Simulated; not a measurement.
The nobelium ion No+, configuration [Rn] 5f14 7p1 (not the ground configuration).

All-electron calculation, scalar-relativistic Kohn-Sham, exchange-only LDA, spin-polarised, spherical densities, point nucleus; open shells are filled with parallel spins first (spin-orbit coupling, left out, can overturn this in heavy ions). Program: a radial shooting solver on a logarithmic mesh with Libxc functionals.

Energy parts (hartree):
total: -36563.3946
kinetic: 45502.0463
electron-nucleus: -94895.2836
Hartree: 13373.3617
exchange: -543.5190

Orbitals (lengths in bohr, moments of r in powers of bohr; r(90%) holds 90 % of the orbital's charge):
orbital  occ.  eigenvalue (hartree)      <r^2>      <r>  r(90%)       <r^4>
1s up       1             -5526.050  0.0001916  0.01158  0.0217   1.095e-07
1s down     1             -5526.050  0.0001916  0.01158  0.0217   1.095e-07
2s up       1             -1076.792   0.002826  0.04859  0.0764  0.00001420
2s down     1             -1076.792   0.002826  0.04859  0.0764  0.00001420
2p up       3             -854.6073   0.002708  0.04693  0.0770  0.00001474
2p down     3             -854.6072   0.002708  0.04693  0.0770  0.00001474
3s down     1             -280.5118    0.01819   0.1259   0.185   0.0005009
3s up       1             -280.5117    0.01819   0.1259   0.185   0.0005009
3p down     3             -220.3489    0.02053   0.1329   0.199   0.0006596
3p up       3             -220.3489    0.02053   0.1329   0.199   0.0006596
3d down     5             -176.9069    0.01728   0.1216   0.188   0.0005181
3d up       5             -176.9068    0.01728   0.1216   0.188   0.0005181
4s up       1             -75.62214    0.08224   0.2700   0.386    0.009643
4s down     1             -75.62212    0.08224   0.2700   0.386    0.009643
4p up       3             -56.09625    0.09956   0.2962   0.427     0.01435
4p down     3             -56.09621    0.09956   0.2962   0.427     0.01435
4d up       5             -39.55307     0.1075   0.3059   0.451     0.01756
4d down     5             -39.55304     0.1075   0.3059   0.451     0.01756
4f down     7             -23.02467     0.1006   0.2946   0.451     0.01741
4f up       7             -23.02466     0.1006   0.2946   0.451     0.01741
5s down     1             -17.69343     0.3313   0.5443   0.767      0.1530
5s up       1             -17.69329     0.3312   0.5443   0.767      0.1530
5p down     3             -11.37950     0.4331   0.6211   0.882      0.2666
5p up       3             -11.37930     0.4331   0.6211   0.882      0.2666
5d down     5              -5.65550     0.5829   0.7162    1.04      0.5110
5d up       5              -5.65536     0.5829   0.7162    1.04      0.5111
6s up       1              -2.64213      1.621    1.204    1.72       3.818
6s down     1              -2.64138      1.620    1.203    1.72       3.810
6p up       3              -1.22994      2.762    1.562    2.28       11.81
6p down     3              -1.22749      2.740    1.557    2.27       11.52
5f up       7              -0.49341      1.398    1.058    1.71       4.741
5f down     7              -0.49251      1.377    1.053    1.70       4.408
7s up       0              -0.39397      13.00    3.400    4.96       255.8
7s down     0              -0.34941      11.81    3.239    4.70       212.0
6d up       0              -0.25305      11.20    3.056    4.90       239.3
6d down     0              -0.22175      9.204    2.783    4.37       161.7
7p up       1              -0.22093      25.66    4.788    6.92       974.3
7p down     0              -0.15439      27.01    4.858    7.26        1185

The highest occupied level is 7p up at -6.012 eV. The configuration is held as typed, so some empty levels lie below it. The density falls to 0.001 e/bohr^3 at r = 4.67 bohr. Spin moment in Bohr magnetons: 1. Summed over all electrons, <r^2> = 77.52 bohr^2, which gives a Langevin (diamagnetic) susceptibility term of -61.4 x 10^-6 cm^3/mol.

Cost: the run behind this took 0.43 s on one thread (processor not recorded).
